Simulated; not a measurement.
Reactions of `CN([SiH2]O)[SiH2]Cl`.

Gas-phase electronic energies from the program, PBE0-D4/def2-TZVP geometries. CBS: MP2 limit from def2 TZ/QZ plus the TZ coupled-cluster correction, frozen cores. This one scheme is used for every species. DFT in def2-TZVPP. Triplets are unrestricted, without spin–orbit coupling. For Ga outer-core shells are correlated without core-valence functions, which leaves a few kJ/mol of doubt a bond. Scalar relativity is left out up to krypton. One conformer a species, not always the lowest.

```
                                                                                      reaction  ωB97M-V (eV)  CCSD(T)/CBS(def2) (eV)
                           `CN([SiH2]O)[SiH2]Cl` + `CC(N)=O` → `CC(=O)N[SiH2]Cl` + `CN[SiH2]O`          0.03                    0.02
       `CN([SiH2]O)[SiH2]Cl` + `C[SiH](O)O[SiH3]` → `C[SiH](O)O[SiH2]O` + `CN([SiH3])[SiH2]Cl`         -0.12                   -0.12
                                       `CN([SiH2]O)[SiH2]Cl` + H₂ → `CN([SiH3])[SiH2]Cl` + H₂O          0.87                    0.83
`CN([SiH2]O)[SiH2]Cl` + `[F][Al]1[CH2][GaH]1` → `CN([SiH2]F)[SiH2]Cl` + `[OH][Al]1[CH2][GaH]1`          0.00                   -0.02
                         `CN([SiH2]O)[SiH2]Cl` + `C[SiH2]N` → `C[SiH2]N[SiH2]O` + `CN[SiH2]Cl`         -0.12                   -0.13
                             `CN([SiH2]O)[SiH2]Cl` + `CB(N)S` → `CSB(C)N` + `O[SiH2]N[SiH2]Cl`         -0.34                   -0.37
                     `CN([SiH2]O)[SiH2]Cl` + `[SiH3]C=S` → `O[SiH2]C=S` + `CN([SiH3])[SiH2]Cl`          0.02                    0.01
                                `CN([SiH2]O)[SiH2]Cl` → `[CH2]` (triplet) + `O[SiH2]N[SiH2]Cl`          4.07                    4.03
                       `CN([SiH2]O)[SiH2]Cl` + `CO[SiH2]N` → `CO[SiH2]N[SiH2]Cl` + `CN[SiH2]O`         -0.06                   -0.06
           `CN([SiH2]O)[SiH2]Cl` + `[SiH3]O[SiH2]S` → `CN([SiH3])[SiH2]Cl` + `O[SiH2]O[SiH2]S`         -0.13                   -0.13
```

Largest T1 diagnostic: 0.015, for `[SiH3]C=S`.

Wall times of runs on species here (2 to 14 atoms): PBE0-D4/def2-TZVPP single point (25 runs), 0.05 to 7 s each on 2 to 4 threads, plus one NVIDIA H100 GPU for 7 of the runs; PBE0-D4/def2-TZVP vibrational analysis (15 runs), 0.15 s to 5.7 min each on 2 to 4 threads. They ran on various AMD EPYC, Arm Neoverse and Intel Xeon processors (where recorded). Some hosts and some GPUs were shared with other jobs. The program was a development build.
